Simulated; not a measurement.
Values are calculated unless marked as measured or tabulated.
Ac XLIX, 41 electrons, occupied as [Ar] 3d10 4s2 4p4 4d5 4f2 (not the ground configuration).

Level of theory: scalar-relativistic Kohn-Sham, PBE, spin-polarised, spherical densities, finite nucleus; open shells are filled with parallel spins first (spin-orbit coupling, left out, can overturn this in heavy ions); Fermi nuclear charge, rms radius 5.6697 fm (a radial shooting solver on a logarithmic mesh with Libxc functionals).

Energy parts (eV):
part                       energy
total                  -654347.50
kinetic                 765403.89
electron-nucleus      -1546662.13
Hartree                 136428.63
exchange-correlation     -9517.89

Orbitals (lengths in bohr, moments of r in powers of bohr; r(max) is where P^2 peaks; r(90%) holds 90 % of the orbital's charge):
| orbital | occ. | eigenvalue (eV) | <r^2> | <r^4> | r(max) | r(90%) |
|---|---|---|---|---|---|---|
| 1s up | 1 | -109383.9 | 0.0002873 | 2.334e-07 | 0.008618 | 0.0264 |
| 1s down | 1 | -109381.2 | 0.0002873 | 2.333e-07 | 0.008618 | 0.0264 |
| 2s up | 1 | -22129.51 | 0.004304 | 0.00003235 | 0.05079 | 0.0938 |
| 2s down | 1 | -22120.84 | 0.004303 | 0.00003234 | 0.05078 | 0.0938 |
| 2p up | 3 | -18976.65 | 0.003783 | 0.00002849 | 0.04301 | 0.0908 |
| 2p down | 3 | -18968.35 | 0.003782 | 0.00002847 | 0.04300 | 0.0908 |
| 3s up | 1 | -7223.579 | 0.02709 | 0.001099 | 0.1429 | 0.226 |
| 3s down | 1 | -7214.038 | 0.02703 | 0.001093 | 0.1429 | 0.225 |
| 3p up | 3 | -6335.164 | 0.02850 | 0.001259 | 0.1445 | 0.234 |
| 3p down | 3 | -6324.761 | 0.02841 | 0.001250 | 0.1445 | 0.234 |
| 3d up | 5 | -5541.939 | 0.02347 | 0.0009453 | 0.1177 | 0.219 |
| 3d down | 5 | -5530.577 | 0.02340 | 0.0009381 | 0.1177 | 0.218 |
| 4s up | 1 | -3276.759 | 0.1097 | 0.01672 | 0.3063 | 0.442 |
| 4s down | 1 | -3243.293 | 0.1099 | 0.01683 | 0.3060 | 0.443 |
| 4p up | 3 | -2953.749 | 0.1205 | 0.02044 | 0.3206 | 0.466 |
| 4p down | 1 | -2920.984 | 0.1211 | 0.02066 | 0.3205 | 0.467 |
| 4d up | 5 | -2639.642 | 0.1207 | 0.02122 | 0.3154 | 0.473 |
| 4d down | 0 | -2607.392 | 0.1213 | 0.02150 | 0.3152 | 0.474 |
| 4f up | 2 | -2346.993 | 0.1016 | 0.01594 | 0.2611 | 0.443 |
| 4f down | 0 | -2318.418 | 0.1014 | 0.01599 | 0.2590 | 0.444 |

The highest occupied level is 4f up at -2347.0 eV. The configuration is held as typed, so some empty levels lie below it. The density falls to 0.001 e/bohr^3 at r = 0.90 bohr. Summed over all electrons, <r^2> = 2.000 bohr^2, which gives a Langevin (diamagnetic) susceptibility term of -1.58 x 10^-6 cm^3/mol. Spin moment in Bohr magnetons: 9. The spin density at the nucleus is -238.3 e/bohr^3 (1s -88.8, 2s -112.6, 3s -72.3, 4s 35.4). The electron density at the nucleus is 5.311e+06 e/bohr^3 (large components only).

The run behind this needed 0.2 s (wall time) on one thread (processor not recorded).
